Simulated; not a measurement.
Values are calculated unless marked as measured or tabulated.
Yb, configuration [Xe] 4f14 6s2 (the NIST ground configuration). Code: a radial shooting solver on a logarithmic mesh with Libxc functionals. Model: scalar-relativistic Kohn-Sham, LDA (Slater exchange, Perdew-Zunger correlation), spin-polarised, spherical densities, finite nucleus; Fermi nuclear charge, rms radius 5.3108 fm.

Unscreened Slater integrals over Kohn-Sham orbitals (hartree). They are taken over the spin-up orbitals.

| integral | value |
|---|---|
| F0(4f,4f) | 1.2108 |
| F2(4f,4f) | 0.55699 |
| F4(4f,4f) | 0.34621 |
| F6(4f,4f) | 0.24821 |
| F0(4f,6s) | 0.30689 |
| G3(4f,6s) | 0.0099101 |
| F0(4f,5p) | 0.74679 |
| F2(4f,5p) | 0.24856 |
| G2(4f,5p) | 0.13439 |
| G4(4f,5p) | 0.10134 |
| F0(4f,5s) | 0.85898 |
| G3(4f,5s) | 0.16027 |
| F0(6s,6s) | 0.23344 |
| F0(6s,5p) | 0.29537 |
| G1(6s,5p) | 0.020845 |
| F0(6s,5s) | 0.29970 |
| G0(6s,5s) | 0.010140 |
| F0(5p,5p) | 0.62139 |
| F2(5p,5p) | 0.33132 |
| F0(5p,5s) | 0.67383 |
| G1(5p,5s) | 0.44319 |
| F0(5s,5s) | 0.74524 |

Run time: the run behind this took 0.54 s of wall time on one thread (processor not recorded).
